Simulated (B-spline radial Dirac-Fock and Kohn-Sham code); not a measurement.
# How the binding energies of At⁵⁹⁺ add up

System: At⁵⁹⁺ in the configuration 1s2 2s2 2p6 3s2 3p6 3d8; nuclear rms radius 5.5391 fm (A = 210).

Level of theory: ΔSCF Dirac-Fock with Breit, self-energy and vacuum polarisation, finite nucleus, configuration average; a radial atomic solver. Correlation energy is missing from these numbers. Energies are counted from the vacuum level.

All terms are in eV, carry their sign (relaxation lowers the binding energy) and add up to the binding energy; ⟨r⟩ is the mean radius of the orbital in the initial state.

```csv
subshell,−ε (Koopmans),relaxation,Breit,self-energy,vacuum polarisation,binding energy,⟨r⟩ (bohr)
K,100196.6,-51.58,-364.08,-249.90,55.93,99586.9,0.015
L1,21339.6,-17.35,-44.48,-39.24,8.35,21246.9,0.063
L2,20656.9,-21.55,-72.55,-2.28,0.73,20561.2,0.052
L3,18032.8,-17.80,-41.16,-3.61,-0.24,17970.0,0.061
M1,7800.9,-2.58,-10.05,-9.84,2.05,7780.4,0.160
M2,7505.4,-3.21,-16.28,-0.92,0.22,7485.3,0.151
M3,6865.7,-2.47,-9.02,-1.12,-0.06,6853.1,0.166
"M4,5",6349.8,-3.47,-6.17,0.26,-0.07,6340.3,0.148
```

For the deepest level, K (1s), the Breit terms make up -0.366 % of the binding energy, QED -0.195 % and orbital relaxation -0.052 %.

Spin-orbit splittings: 2p 2591.2 eV, 3p 632.2 eV.

Going to the tabulated ground configuration of the next ion removes an electron from M4,5 (3d), computed at 6340.3 eV. NIST lists 6279 ± 7 eV as the ionisation energy of this species (theoretical), -61.31 eV from the computed value. Where a p, d or f shell is open in either ion the computed value averages over both j values and all terms, while the table refers to the lowest levels; that difference holds spin-orbit splitting (largest in heavy or highly charged ions), term energies where several electrons share open shells, and correlation, and it can reach 10 % or more.
